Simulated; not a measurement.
The mean radii <r> (bohr) of the occupied orbitals of an atom or ion are listed with their occupations. Method: Dirac Kohn-Sham, relativistic LDA (MacDonald-Vosko exchange, VWN5 correlation), spin-unpolarised, spherical densities, finite nucleus; Fermi nuclear charge, rms radius of each element as measured or else 0.836 A^(1/3) + 0.57 fm; computed with a radial shooting solver on a logarithmic mesh with Libxc functionals.

| orbital | occ. | <r> |
|---|---|---|
| 1s1/2 | 2 | 0.009054 |
| 2s1/2 | 2 | 0.03706 |
| 2p1/2 | 2 | 0.02827 |
| 2p3/2 | 4 | 0.04253 |
| 3s1/2 | 2 | 0.09895 |
| 3p1/2 | 2 | 0.09086 |
| 3p3/2 | 4 | 0.1163 |
| 3d3/2 | 4 | 0.09874 |
| 3d5/2 | 6 | 0.1055 |
| 4s1/2 | 2 | 0.2123 |
| 4p1/2 | 2 | 0.2070 |
| 4p3/2 | 4 | 0.2528 |
| 4d3/2 | 4 | 0.2434 |
| 4d5/2 | 6 | 0.2552 |
| 4f5/2 | 6 | 0.2337 |
| 4f7/2 | 8 | 0.2391 |
| 5s1/2 | 2 | 0.4156 |
| 5p1/2 | 2 | 0.4196 |
| 5p3/2 | 4 | 0.5061 |
| 5d3/2 | 4 | 0.5277 |
| 5d5/2 | 6 | 0.5517 |
| 6s1/2 | 2 | 0.8080 |
| 6p1/2 | 2 | 0.8423 |
| 5f5/2 | 6 | 0.6062 |
| 5f7/2 | 7 | 0.6191 |
| 6p3/2 | 4 | 1.010 |
| 6d3/2 | 4 | 1.125 |

Name the element and its charge.

Answer. Z = 117, tennessine, charge +14: Ts14+ in [Rn] 5f(5/2: 6, 7/2: 7) 6d(3/2: 4, 5/2: 0). The 1s radius gives Z: for a bare nucleus <r> = (2 gamma + 1)/(2Z) with gamma = sqrt(1 - (Z/c)^2), 0.008723 bohr for Z = 117, and screening makes it slightly larger (0.009054 here). The occupations add up to 103, and the charge is Z minus that.

Time and hardware: the run behind this took 0.27 s of wall time on one thread (processor not recorded).
